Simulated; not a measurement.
C3H11B, closed shell: a relaxation.

Input (in.yaml):

```yaml
crystal:
  periodic: [false, false, false]
  atoms:
    - {symbol: B, position_ang: [0.275685, 0.067871, -0.226706]}
    - {symbol: H, position_ang: [1.159642, 0.937575, -0.611781]}
    - {symbol: C, position_ang: [1.068282, -1.137151, 0.447796]}
    - {symbol: C, position_ang: [-0.729476, -0.147017, -1.442728]}
    - {symbol: H, position_ang: [0.500907, 1.249866, 0.178012]}
    - {symbol: C, position_ang: [-0.588822, 0.945296, 1.055346]}
    - {symbol: H, position_ang: [1.673722, -1.678032, -0.284868]}
    - {symbol: H, position_ang: [1.737521, -0.826830, 1.255738]}
    - {symbol: H, position_ang: [0.365196, -1.861984, 0.873771]}
    - {symbol: H, position_ang: [-1.550251, -0.808815, -1.143425]}
    - {symbol: H, position_ang: [-1.181970, 0.779230, -1.809239]}
    - {symbol: H, position_ang: [-0.233604, -0.624012, -2.292729]}
    - {symbol: H, position_ang: [-1.187006, 1.809527, 0.758878]}
    - {symbol: H, position_ang: [-1.273411, 0.124772, 1.271824]}
    - {symbol: H, position_ang: [-0.036514, 1.169905, 1.970209]}
basis:
  gaussian: {orbitals: 6-31G}
hamiltonian: {xc: r2scan, dispersion: d4}
relax: {f_tol: 0.01, max_steps: 60, escape_saddle: true}
```

Launched with

```bash
dft run in.yaml --threads 4 --pin off --events-out ev --progress --plain --max-ram 9574MiB
```

What the program printed:

```
Error: invalid value for `relax.escape_saddle`: a Gaussian basis doesn't support `true`; leave it out, and run phonons on the result
```

The run took 0.05 s on 4 CPU threads of an Arm Neoverse N1 (shared host), with 0.62 GiB of host memory at its peak.


The program refused the input.